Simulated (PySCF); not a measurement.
Species: C₆H₉NO₂.
SMILES with atom numbers: `[CH3:1][C@@H:2]1[CH2:3][O:4][C@@H:5]([C:6]#[N:7])[CH2:8][O:9]1` (hydrogens: H10, H11, H12 on C1; H13 on C2; H14, H15 on C3; H16 on C5; H17, H18 on C8)

The same species was optimised twice, with GFN2-xTB and with PBE0-D3(BJ)/def2-SVP (PySCF), and the same property calculations (PySCF, gas phase) were run on both structures.

| coordinate | GFN2-xTB | PBE0-D3(BJ)/def2-SVP | change |
| --- | --- | --- | --- |
| C5–C6 (Å) | 1.448 | 1.463 | +0.015 |
| O4–C5 (Å) | 1.417 | 1.402 | -0.015 |
| C6≡N7 (Å) | 1.142 | 1.156 | +0.014 |
| C2–C3 (Å) | 1.534 | 1.520 | -0.014 |
| C5–C8 (Å) | 1.544 | 1.531 | -0.013 |
| C1–C2 (Å) | 1.520 | 1.509 | -0.011 |
| C8–O9 (Å) | 1.402 | 1.396 | -0.006 |
| C2–O9 (Å) | 1.423 | 1.416 | -0.007 |
| C3–O4 (Å) | 1.412 | 1.409 | -0.003 |
| C2–O9–C8 (°) | 111.3 | 112.4 | +1.1 |
| C6–C5–C8 (°) | 110.3 | 111.3 | +1.0 |
| C1–C2–C3 (°) | 112.0 | 113.0 | +1.0 |
| C5–C6–N7 (°) | 178.4 | 177.7 | -0.7 |
| C5–C8–O9 (°) | 110.2 | 109.5 | -0.7 |
| C3–O4–C5 (°) | 110.8 | 111.4 | +0.6 |
| O4–C5–C6 (°) | 109.4 | 109.0 | -0.4 |
| O4–C5–C8 (°) | 109.9 | 110.3 | +0.4 |

Rotational constants: A = 4579, B = 1006, C = 867.4 MHz (GFN2-xTB) against A = 4637, B = 1003, C = 866.3 MHz (PBE0-D3(BJ)/def2-SVP). Point groups within 0.08 Å: C1 and C1.

On the GFN2-xTB structure: HOMO (eV) -7.55 [PBE0/pcSseg-1]; LUMO (eV) 0.21 [PBE0/pcSseg-1]; dipole (D) 4.26 [PBE0/pcSseg-1]; GIAO shielding of C1 (ppm) 168.3 [PBE0/pcSseg-1]; GIAO shielding of C2 (ppm) 111.4 [PBE0/pcSseg-1]; GIAO shielding of C3 (ppm) 111.0 [PBE0/pcSseg-1]; GIAO shielding of O4 (ppm) 281.8 [PBE0/pcSseg-1]; GIAO shielding of C5 (ppm) 121.7 [PBE0/pcSseg-1]; GIAO shielding of C6 (ppm) 66.4 [PBE0/pcSseg-1]; GIAO shielding of N7 (ppm) -43.4 [PBE0/pcSseg-1]; GIAO shielding of C8 (ppm) 113.1 [PBE0/pcSseg-1].

What do these properties become on the PBE0-D3(BJ)/def2-SVP structure?

| property | level | on GFN2-xTB | on PBE0-D3(BJ)/def2-SVP | change |
| --- | --- | --- | --- | --- |
| HOMO (eV) | PBE0/pcSseg-1 | -7.55 | -7.57 | -0.02 |
| LUMO (eV) | PBE0/pcSseg-1 | 0.21 | 0.17 | -0.04 |
| dipole (D) | PBE0/pcSseg-1 | 4.26 | 4.34 | +0.08 |
| energy, GFN2-xTB geometry as zero (kcal/mol) | PBE0/pcSseg-1 | 0.0 | -0.4 | -0.4 |
| GIAO shielding of C1 (ppm) | PBE0/pcSseg-1 | 168.3 | 166.6 | -1.7 |
| GIAO shielding of C2 (ppm) | PBE0/pcSseg-1 | 111.4 | 112.9 | +1.5 |
| GIAO shielding of C3 (ppm) | PBE0/pcSseg-1 | 111.0 | 111.0 | 0.0 |
| GIAO shielding of O4 (ppm) | PBE0/pcSseg-1 | 281.8 | 285.6 | +3.8 |
| GIAO shielding of C5 (ppm) | PBE0/pcSseg-1 | 121.7 | 120.6 | -1.1 |
| GIAO shielding of C6 (ppm) | PBE0/pcSseg-1 | 66.4 | 63.4 | -3.0 |
| GIAO shielding of N7 (ppm) | PBE0/pcSseg-1 | -43.4 | -48.8 | -5.4 |
| GIAO shielding of C8 (ppm) | PBE0/pcSseg-1 | 113.1 | 114.0 | +0.9 |

The heavy atoms differ by 0.016 Å rms after alignment. Among bonds between heavy atoms C2–C3, O4–C5, C5–C6 and C6≡N7 change most and about equally (-0.015 to +0.015 Å). Changes are differences of the printed values. Neither structure is proved a minimum here.

Wall times with 18 atoms in the input: PBE0/pcSseg-1 NMR shielding (2 runs), 30 to 33 s each; PBE0-D3(BJ)/def2-SVP geometry optimisation, 2.2 min. They ran on one thread (processor not recorded). Each time covers all that its run computed.
